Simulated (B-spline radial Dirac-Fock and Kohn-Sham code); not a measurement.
These are calculated numbers from an atomic code on a B-spline grid; the model is ΔSCF Dirac-Fock with Breit, self-energy and vacuum polarisation, finite nucleus, configuration average. Correlation energy is missing from these numbers.

Q: Identify the element and charge state from the binding energies below (tabulated ground configuration; the least bound level is included).

```
level  binding energy (eV)
   1s              68023.6
   2s              12302.1
2p3/2              10494.8
   4s               1146.5
4p3/2                974.7
4d3/2                803.9
   4f                584.7
```

A: Ta²¹⁺: Z = 73 with 52 electrons, [Kr] 4d10 4f6. The hydrogen-like estimate √(E/Ry) = 70.7 for the K level lies 2.3 below Z (screening lowers it, relativity raises it); the outermost level, at 584.7 eV, fixes the charge.

Q: Identify the element and charge state from the binding energies below (tabulated ground configuration; the least bound level is included).

| level | binding energy (eV) |
| --- | --- |
| L2 | 26645.1 |
| L3 | 20870.4 |
| M1 | 7218.7 |
| M3 | 5419.0 |
| N3 | 1388.2 |
| O3 | 282.2 |
| Q1 | 5.33 |

A: Fm: Z = 100 with 100 electrons, [Rn] 5f12 7s2.

Q: An atom or ion in its tabulated ground configuration has these computed binding energies (the last is its least bound level). Which is it?

| level | binding energy (eV) |
| --- | --- |
| 2p1/2 | 14765.7 |
| 3s | 4112.1 |
| 3p3/2 | 3395.3 |
| 3d5/2 | 2840.2 |
| 4s | 1332.0 |
| 4p3/2 | 1102.1 |
| 4f | 618.5 |

A: Hg²¹⁺: Z = 80 with 59 electrons, [Kr] 4d10 4f13.

Q: Identify the element and charge state from the binding energies below (tabulated ground configuration; the least bound level is included).

| level | binding energy (eV) |
| --- | --- |
| L2 | 26429.9 |
| M3 | 6991.7 |
| M4 | 6375.2 |
| N2 | 3410.9 |
| N3 | 3055.7 |
| N5 | 2698.2 |
| N6,7 | 2346.2 |

A: Bk⁴⁶⁺: Z = 97 with 51 electrons, [Kr] 4d10 4f5.
